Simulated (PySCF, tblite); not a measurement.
Isomers of [C6H14P]+ (charge +1), one GFN2-xTB conformer each. Single-point energies are computed at PBE0/pcSseg-1 (PySCF, gas phase, no added dispersion term), electronic only.

Question: Rank them by PBE0/pcSseg-1 energy, lowest first (kcal/mol).
A. `[CH3:1][CH:2]([CH3:3])[C@@H:4]1[CH2:5][P@@H+:6]1[CH3:7]` (charge +1) with C1–C2–C4–C5 -84°
B. `[CH2:1]=[CH:2][PH2+:3][C:4]([CH3:5])([CH3:6])[CH3:7]` (charge +1) with C1–C2–P3–C4 109°
C. `[CH2:1]=[CH:2][P@@H+:3]([CH3:4])[CH2:5][CH2:6][CH3:7]` (charge +1) with C1–C2–P3–C4 122°, C2–P3–C5–C6 -174°, P3–C5–C6–C7 -56°
D. `[CH3:1][CH2:2][C@@H:3]1[C@H:4]([CH3:5])[P@H+:6]1[CH3:7]` (charge +1) with C1–C2–C3–C4 155°
E. `[CH3:1][C@@H:2]1[CH2:3][CH2:4][C@@H:5]([CH3:6])[PH2+:7]1` (charge +1) with C1–C2–C3–C4 -161°, C2–C3–C4–C5 52°, C3–C4–C5–C6 -161°, C4–C5–P7–C2 14°
F. `[CH2:1]=[CH:2][CH2:3][P@@H+:4]([CH3:5])[CH2:6][CH3:7]` (charge +1) with C1–C2–C3–P4 -117°, C2–C3–P4–C5 60°, C3–P4–C6–C7 173°

Answer: E (0.0), F (7.3), C (10.3), D (19.7), B (20.9), A (21.7).

As drawn, the highest has a three-membered ring, which the lowest lacks. Neighbours under 5.0 kcal/mol apart (C=CC[P@@H+](C)CC and C=C[P@@H+](C)CCC; CC[C@@H]1[C@H](C)[P@H+]1C and C=C[PH2+]C(C)(C)C; C=C[PH2+]C(C)(C)C and CC(C)[C@@H]1C[P@@H+]1C) can change places with a better method, another conformer or zero-point energy. GFN2-xTB itself gives, in the same order: 0.0, 19.8, 20.9, 27.9, 25.8, 28.4. Both levels put the same isomer lowest; measured from each level's own lowest isomer, the values differ by up to 12.5 kcal/mol (C=CC[P@@H+](C)CC: 19.8 against 7.3).

Question: Which frontier levels and rotational constants go with these structures?

Answer: 
```
                    SMILES  HOMO (eV, PBE0/pcSseg-1)  LUMO (eV)      A, B, C (MHz)
C[C@@H]1CC[C@@H](C)[PH2+]1                    -13.72      -4.71   3820, 1614, 1236
          C=CC[P@@H+](C)CC                    -11.77      -4.20  5002, 1044, 935.6
          C=C[P@@H+](C)CCC                    -12.90      -5.29   3601, 1189, 1065
 CC[C@@H]1[C@H](C)[P@H+]1C                    -12.94      -4.76   2399, 1735, 1135
         C=C[PH2+]C(C)(C)C                    -13.03      -5.67   3456, 1321, 1281
    CC(C)[C@@H]1C[P@@H+]1C                    -13.15      -5.09   3370, 1413, 1174
```

Question: What happens when harmonic zero-point energies from GFN2-xTB frequencies are added?

Answer: 
```tsv
SMILES	ZPE (kcal/mol)	electronic (kcal/mol)	with ZPE (kcal/mol)
C[C@@H]1CC[C@@H](C)[PH2+]1	115.3	0.0	0.0
C=CC[P@@H+](C)CC	112.6	7.3	4.6
C=C[P@@H+](C)CCC	113.2	10.3	8.2
CC[C@@H]1[C@H](C)[P@H+]1C	113.9	19.7	18.3
C=C[PH2+]C(C)(C)C	112.5	20.9	18.0
CC(C)[C@@H]1C[P@@H+]1C	113.9	21.7	20.3
```

The zero-point energies span 2.8 kcal/mol. The lowest isomer stays, but the order above it changes.

Wall-clock times with 21 atoms in the input, where recorded: PBE0/pcSseg-1 NMR shielding in PySCF (6 runs), 24 to 34 s each. They ran on one thread of various Arm Neoverse and Intel Xeon processors (where recorded). Each time covers all that its run computed. Some hosts were shared, so the times are rough.
